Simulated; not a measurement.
# Molecular dynamics of C2H6AlFO

Input file:

```yaml
crystal:
  periodic: [false, false, false]
  atoms:
    - { symbol: Al, position_ang: [-0.3229, -0.0918, -0.0651] }
    - { symbol: F, position_ang: [1.5877, -0.6148, 0.6591] }
    - { symbol: O, position_ang: [-0.2113, 1.1354, -1.1714] }
    - { symbol: C, position_ang: [1.244, 1.3395, -0.9441] }
    - { symbol: H, position_ang: [1.6964, 0.3484, -0.0828] }
    - { symbol: C, position_ang: [-1.592, -1.2676, 0.8758] }
    - { symbol: H, position_ang: [1.3635, 2.3477, -0.5382] }
    - { symbol: H, position_ang: [1.7243, 1.3046, -1.9254] }
    - { symbol: H, position_ang: [-2.5196, -1.3822, 0.3143] }
    - { symbol: H, position_ang: [-1.8355, -0.8709, 1.8622] }
    - { symbol: H, position_ang: [-1.1346, -2.2483, 1.0156] }
magnetization:
  spin_polarized: true
basis:
  gaussian: { orbitals: "6-31G" }
hamiltonian:
  xc: b3lyp
  dispersion: d4
md:
  timestep: 0.5
  n_steps: 150
  ensemble: nve
  temperature: 100.0
  initial_velocities: maxwell_boltzmann
  seed: 918376
```

Command:

```bash
$ dft run input.yaml --threads 1 --pin off --max-ram 2048MiB --backend cpu --events-out ev --progress --plain --runs-dir out
```

It starts from a rough guess of a transition structure, not a stationary point.

Output, in part (step lines, the closing report, with atoms numbered from 0):

```
md step     0: t =     0.00 fs  T =   100.0 K  F+E_penalty+E_count = -13530.93874191 eV  E_kin = 0.116334 eV  conserved = -13530.82240791 eV  (26 SCF iters)
md step     1: t =     0.50 fs  T =   117.3 K  F+E_penalty+E_count = -13530.95897360 eV  E_kin = 0.136508 eV  conserved = -13530.82246525 eV  (25 SCF iters)
md step     2: t =     1.00 fs  T =   166.1 K  F+E_penalty+E_count = -13531.01563729 eV  E_kin = 0.193216 eV  conserved = -13530.82242104 eV  (30 SCF iters)
md step     3: t =     1.50 fs  T =   246.7 K  F+E_penalty+E_count = -13531.10934417 eV  E_kin = 0.286957 eV  conserved = -13530.82238763 eV  (32 SCF iters)
md step     4: t =     2.00 fs  T =   359.3 K  F+E_penalty+E_count = -13531.24051285 eV  E_kin = 0.417931 eV  conserved = -13530.82258234 eV  (31 SCF iters)
[... lines left out ...]
Total energy: -13533.11740878 eV, -497.3328916963 hartree
Atom 0 at     0.052329    -0.246956     0.171605 Å, force    -3.391775     2.126706    -2.436236 eV/Å
Atom 1 at     1.073977    -1.091043     1.033352 Å, force     3.430400    -2.308609     2.524057 eV/Å
Atom 2 at     0.788803     1.084920    -0.746666 Å, force    -0.752411    -0.329673     0.020787 eV/Å
Atom 3 at     0.490087     2.016429    -1.834637 Å, force    -0.724081    -1.789716     2.092144 eV/Å
Atom 4 at     1.262126     2.617955    -2.078994 Å, force     3.807786     1.873233    -0.032646 eV/Å
Atom 5 at    -1.828769    -1.093362     0.514395 Å, force     0.729610     1.320777     0.088998 eV/Å
Atom 6 at    -0.204890     2.759246    -1.507739 Å, force    -1.676212    -0.066453    -0.235231 eV/Å
Atom 7 at     0.405531     1.482139    -2.740778 Å, force    -1.546431    -0.756914    -1.164604 eV/Å
Atom 8 at    -2.462304    -0.725319    -0.274909 Å, force    -0.619164    -0.154866    -0.611386 eV/Å
Atom 9 at    -2.259191    -0.659451     1.437024 Å, force     0.350205    -0.162073    -0.056267 eV/Å
Atom 10 at    -1.877231    -2.187113     0.597707 Å, force     0.392072     0.247589    -0.189616 eV/Å
Dipole moment:    -0.548069     0.339207    -0.436280 e Å
```

The steps, from the saved trajectory:

```tsv
time (fs)	T (K)	potential energy less start (eV)	conserved less start (meV/atom)
0.0	100	0.000	0.00
2.5	501	-0.467	-0.08
5.0	905	-0.950	-1.26
7.5	867	-0.902	-0.82
10.0	1117	-1.186	-0.22
12.5	1149	-1.220	0.03
15.0	1961	-2.171	-0.53
17.5	1784	-1.957	0.16
20.0	2166	-2.414	-1.03
22.5	1698	-1.860	-0.10
25.0	1667	-1.825	-0.13
27.5	2001	-2.219	-0.66
30.0	1908	-2.104	-0.07
32.5	2214	-2.463	-0.39
35.0	2167	-2.407	-0.14
37.5	2386	-2.664	-0.44
40.0	1995	-2.205	-0.05
42.5	2027	-2.249	-0.65
45.0	1778	-1.954	-0.21
47.5	1641	-1.794	-0.14
50.0	1710	-1.879	-0.58
52.5	1456	-1.580	-0.17
55.0	1607	-1.757	-0.31
57.5	1658	-1.814	-0.17
60.0	1986	-2.198	-0.36
62.5	2002	-2.214	-0.17
65.0	2127	-2.364	-0.58
67.5	2025	-2.244	-0.36
70.0	1896	-2.090	-0.13
72.5	2023	-2.243	-0.54
75.0	1969	-2.178	-0.39
```

The run went to its last step. The conserved energy stayed within 1.3 meV per atom of its start (net change -0.39 meV per atom), so the integration is sound. The system heated up, since it started high on the potential surface and ran downhill. A run of 0.075 ps of so small a system gives no equilibrium averages. The orbitals stay closed-shell, which can raise the energy where a bond breaks towards radicals; this wasn't checked here. Limits of this set-up: no polarisation functions.

The step under study would form F2–H5, Al1–C4 and break Al1–F2, C4–H5. These pairs go: F2–H5 1.22 → 4.85 Å, Al1–C4 2.30 → 3.06 Å, Al1–F2 2.11 → 1.58 Å, C4–H5 1.39 → 1.01 Å. In the last frame they stand as before the step (other bonds may differ from the relaxed reactants and products). It ends as one piece, C2H6AlFO. Pairs count as bonded within 1.25 times the sum of covalent radii (0.12 Å more for H–H).

Last frame:

```xyz
11
Properties=species:S:1:pos:R:3
Al 0.052 -0.247 0.172
F 1.074 -1.091 1.033
O 0.789 1.085 -0.747
C 0.490 2.016 -1.835
H 1.262 2.618 -2.079
C -1.829 -1.093 0.514
H -0.205 2.759 -1.508
H 0.406 1.482 -2.741
H -2.462 -0.725 -0.275
H -2.259 -0.659 1.437
H -1.877 -2.187 0.598
```

Run time: 9.1 min on 1 CPU thread of a shared host.
